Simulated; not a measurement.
The aim was a calculation of SZn (SMILES [S]=[Zn]), singlet, at a GFN2-xTB geometry (such geometries of metal compounds can be far from the true shape) with B3LYP/def2-TZVP.

Here is a job for the program.
Input:
```yaml
crystal:
  periodic: [false, false, false]
  atoms:
    - {symbol: Zn, position: [-0.00000000, -0.00000000, -0.71518296]}
    - {symbol: S, position_ang: [0.00000000, 0.00000000, 1.34096805]}
basis:
  gaussian:
    orbitals: def2-TZVP
hamiltonian:
  xc: b3lyp
```

What the program printed (banner, timings and long lists left out):

```
Error: invalid value for `crystal.atoms`: an atom of a molecule in open space has symbol and position_ang alone
```

Problem. Diagnose this run.

Solution. position was typed without its unit. The program stops before any SCF cycle: `Error: invalid value for 'crystal.atoms': an atom of a molecule in open space has symbol and position_ang alone`. Mend: position_ang.
```diff
   atoms:
-    - {symbol: Zn, position: [-0.00000000, -0.00000000, -0.71518296]}
+    - {symbol: Zn, position_ang: [-0.00000000, -0.00000000, -0.71518296]}
```
The mended run converges to -2177.63009 Eh.
